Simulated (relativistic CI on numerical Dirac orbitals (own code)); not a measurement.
One change at a time: Fl XCI

Base calculation: Dirac-Coulomb-Breit CI, KLI orbitals optimised for each configuration, model QED (radiative potential, 1s self-energy scaled to tabulated hydrogen-like ionisation energies up to Z = 110 and extrapolated), unscaled Slater integrals.

Configurations in the expansion (outside the closed core [Ne]): 3s²3p⁶3d⁶, 3s²3p⁵3d⁷, 3s²3p⁴3d⁸, 3s3p⁶3d⁷, 3p⁶3d⁸, 3s²3p⁶3d⁵4s, 3s3p⁵3d⁸, 3s²3p⁶3d⁵4p, 3s²3p⁶3d⁵4d, 3s²3p⁴3d⁷4s, 3s²3p⁵3d⁶4s, 3s²3p⁶3d⁵4f, 3s²3p⁶3d⁴4s², 3s²3p⁶3d⁵5s, 3s²3p⁵3d⁵4s², 3s3p⁶3d⁶4s. Levels of other configurations are missing.

The lowest level and the first level of each name with at least 55 % of one term (blank where a level has no safe partner in the second run):

| Level | Base (eV) | Shift (eV) |
| --- | --- | --- |
| 3s²3p⁶3d⁶ ³F4 | 0.00 | 0.00 |
| 3s²3p⁶3d⁶ ³P0 | 55.17 | +0.01 |
| 3s²3p⁶3d⁶ ³H6 | 530.71 | -0.98 |
| 3s²3p⁶3d⁶ ³G5 | 533.10 | -0.98 |
| 3s²3p⁶3d⁶ ³F3 | 581.14 | -0.97 |
| 3s²3p⁶3d⁶ ³P1 | 582.82 | -0.97 |
| 3s²3p⁶3d⁶ ⁵D2 | 1055.71 | -1.95 |
| 3s²3p⁶3d⁶ ⁵D0 | 1060.15 | -1.95 |
| 3s²3p⁶3d⁶ ³H5 | 1066.75 | -1.95 |
| 3s²3p⁶3d⁶ ¹I6 | 1068.84 | -1.95 |
| 3s²3p⁵3d⁷ ³P°0 | 1127.64 | +5.32 |
| 3s²3p⁵3d⁷ ³F°4 | 1155.73 | +5.31 |
| 3s²3p⁶3d⁶ ¹S0 | 1186.12 | -1.92 |
| 3s²3p⁵3d⁷ ⁵G°5 | 1639.48 | +4.37 |

At this charge energies of transitions that change n are usually good to better than 1 %, and those within a shell (Δn = 0) to a few per cent.

(1) One thing was changed in a second run, which moved the levels as shown. Which?
A. P86 correlation estimate
B. configuration mixing switched off
C. QED terms removed
D. Breit term removed

Results:

(1) C. QED terms removed. QED shifts follow the density of s (and p1/2) electrons at the nucleus, so configurations move by their count of such electrons; where none moves, the smaller shifts of p3/2 electrons and of j = l + 1/2 against j = l − 1/2 set the pattern.

LS names give the leading component of a level, which can be under half, so a name can repeat, a term be missing and a line seem to break the LS rules.

Cost: of two timed runs behind this, the shorter needed 1.2 s of wall time and the longer 1.9 s, on one thread (processor not recorded).
